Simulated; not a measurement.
Geometry (Å), basis def2-TZVPD:
```xyz
3

Mg     0.50445     0.11252     0.03964
F     -0.52264     1.13000    -1.07573
F     -0.14996    -1.28003     1.02289
```

Output of a run of the program:

```
WARN dft: RAYON_NUM_THREADS=1 ignored (pool sized by the plan → 1); use --threads N
Functional definition: LC-wPBE
integrals: 0.04 GiB planned
702 factors; their error is unknown
integrals: 0.07 GiB planned
249 factors; integrals over basis functions are off by at most 4.0e-5 eV
mean field: 0.41 GiB planned
mean field evaluation 1: about -10879.2893 eV, gradient 1.1e1 eV
mean field evaluation 2: about -10879.9381 eV, gradient 7.6e0 eV
mean field evaluation 4: about -10880.1943 eV, gradient 9.5e-1 eV
mean field evaluation 8: about -10880.2201 eV, gradient 3.7e-2 eV
mean field evaluation 16: about -10880.2092 eV, gradient 4.0e-4 eV
mean field -10880.20915408 eV, -399.8403115420 hartree, gradient 6.8e-5 eV, S^2 0.750461; 0 other end points of the search recorded, 0 dependent functions left out
the calculation of the forces begins
reference -10880.20915409 eV, -399.8403115423 hartree; 16, 15 occupied and 99, 100 virtual orbitals, 702 factors
Total energy: -10880.20915409 eV, -399.8403115423 hartree
Atom 0 at     0.504447     0.112521     0.039635 Å, force     0.053860     0.012014     0.004232 eV/Å
Atom 1 at    -0.522640     1.129999    -1.075733 Å, force    -0.027240    -0.004002    -0.003862 eV/Å
Atom 2 at    -0.149957    -1.280027     1.022886 Å, force    -0.026620    -0.008012    -0.000370 eV/Å
Dipole moment:    -0.336540    -0.075068    -0.026443 e Å
```

Problem. Write an input that produces this run.

Solution. Several could match; the one computed here: 
Input:
```yaml
crystal:
  periodic: [false, false, false]
  atoms:
    - {symbol: Mg, position_ang: [0.50444722, 0.11252104, 0.03963548]}
    - {symbol: F, position_ang: [-0.52263950, 1.12999855, -1.07573318]}
    - {symbol: F, position_ang: [-0.14995679, -1.28002660, 1.02288586]}
basis:
  gaussian:
    orbitals: def2-TZVPD
hamiltonian:
  xc: {name: LC-wPBE}
total_charge: -1
magnetization: {spin_polarized: true, initial_magnetization: 1}
output: {forces: true}
```
